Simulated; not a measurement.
Reaction (ligand exchange at the Sn–N bond): `CC(C)(C)[NH][Sn]([CH3])([CH3])[Cl]` + HCl → `[CH3][Sn]([CH3])([Cl])[Cl]` + `CC(C)(C)N`

Program: an electronic-structure code. Geometries: PBE0-D4/def2-TZVP. ΔE: electronic, gas phase. CCSD(T)/CBS is the MP2 limit (def2-TZVPP, def2-QZVPP) plus CCSD(T) − MP2 in def2-TZVPP, frozen cores. This one scheme is used for every species. Functionals use def2-TZVPP. def2 core potentials past Kr. For Sn outer-core shells are correlated without core-valence functions, which leaves a few kJ/mol of doubt a bond. One conformer a species, not always the lowest.

```csv
species,CAM-B3LYP energy (Eh)
`CC(C)(C)[NH][Sn]([CH3])([CH3])[Cl]`,-967.55007
HCl,-460.83220
`[CH3][Sn]([CH3])([Cl])[Cl]`,-1214.65430
`CC(C)(C)N`,-213.76908
```

(1) Work out ΔE.

Largest T1 diagnostic among the species: 0.011.

Answers

(1) ΔE = (-1214.65430) + (-213.76908) − (-967.55007) − (-460.83220) = -0.04111 Eh = -1.12 eV. CCSD(T)/CBS gives -0.90 eV.

The D4 term adds +0.20 eV with B3LYP and +0.12 eV with PBE0; it sums over pairs of atoms, weighted by their polarisabilities, and B3LYP, whose exchange is more repulsive, gets the larger term. At CCSD(T), def2-SVP lies +0.04 eV from the extrapolated value and def2-TZVPP +0.04 eV.

B3LYP here is the variant with VWN-RPA as its local correlation; programs differ in this.

Wall-clock times of runs on species here (2 to 16 atoms): CCSD(T)/def2-QZVPP single point, 0.95 s on 2 threads; PBE0-D4/def2-TZVP vibrational analysis (3 runs), 1.5 s to 5.1 min each on 2 to 4 threads, plus one NVIDIA H100 GPU for one of the runs. The processor was AMD EPYC 7R13 (where recorded). Some hosts and some GPUs were shared, and the program was a development build.
